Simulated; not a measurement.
Problem. Species: No XCVII. Configuration: [He] 2s2 2p2. Method: Dirac Kohn-Sham, PBE, spin-unpolarised, spherical densities, point nucleus; open shells are shared between the two j in proportion to 2j + 1; computed with a radial shooting solver on a logarithmic mesh with Libxc functionals. Some entries of the table are withheld. Estimate them.

| orbital | occ. | eigenvalue (eV) | <r^2> (bohr^2) |
|---|---|---|---|
| 1s1/2 | 2 | -163539.9 | (1) |
| 2s1/2 | 2 | -41096.82 | 0.002624 |
| 2p1/2 | 0.666667 | -40544.50 | 0.001739 |
| 2p3/2 | 1.33333 | -33554.96 | 0.002774 |
| 3s1/2 | 0 | -17103.44 | (2) |
| 3p1/2 | 0 | -16928.09 | 0.01272 |
| 3p3/2 | 0 | -14892.81 | 0.01679 |

Solution. 
(1) 1s1/2 <r^2> (bohr^2): 0.0001904
(2) 3s1/2 <r^2> (bohr^2): 0.01477

The calculation behind this took 0.05 s of wall time on one thread (processor not recorded).
